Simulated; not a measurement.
Calculated with an electronic-structure code (gas phase, PBE0-D4/def2-TZVP geometries, no zero-point term in ΔE). CCSD(T)/CBS is the MP2 limit (def2-TZVPP, def2-QZVPP) plus CCSD(T) − MP2 in def2-TZVPP, frozen cores. This one scheme is used for every species. DFT in def2-TZVPP. One conformer a species, not always the lowest.

`CO[SiH](N)F` → H–F + `CO[Si]N`  (silylene formation by 1,1-elimination)

```csv
level,ΔE (eV)
revPBE-D4,2.70
CAM-B3LYP-D4,3.07
r2SCAN0,3.18
CCSD(T)/def2-TZVPP,2.93
```

Problem. What does CCSD(T)/CBS give? (Estimate.)

Solution. The program gave: +2.97 eV. The listed levels differ from it by -0.27, 0.10, 0.21, -0.04 eV.

Largest T1 diagnostic among the species: 0.013.

From PBE to PBE0 (25 % exact exchange), in def2-TZVPP and without D4, ΔE moves by +0.21 eV. In def2-TZVPP, CCSD(T) changes the Hartree–Fock value by −0.27 eV (the triples alone add −0.04 eV) and MP2 changes it by −0.16 eV. The D4 term adds +0.07 eV with B3LYP and +0.04 eV with PBE0; it sums over pairs of atoms, weighted by their polarisabilities, and B3LYP, whose exchange is more repulsive, gets the larger term.

B3LYP here is the variant with VWN-RPA as its local correlation; programs differ in this.

CCSD(T)/CBS has its own doubt, a few kJ/mol and more with outer-core shells, so smaller differences from it don't rank the levels.

Wall times of runs on species here (2 to 11 atoms): CCSD(T)/def2-QZVPP single point, 0.75 s on 2 threads; PBE0-D4/def2-TZVP vibrational analysis (3 runs), 1.2 to 87 s each on 2 to 4 threads. The processor was Arm Neoverse V2 (where recorded). Some hosts were shared with other jobs. The program was a development build.
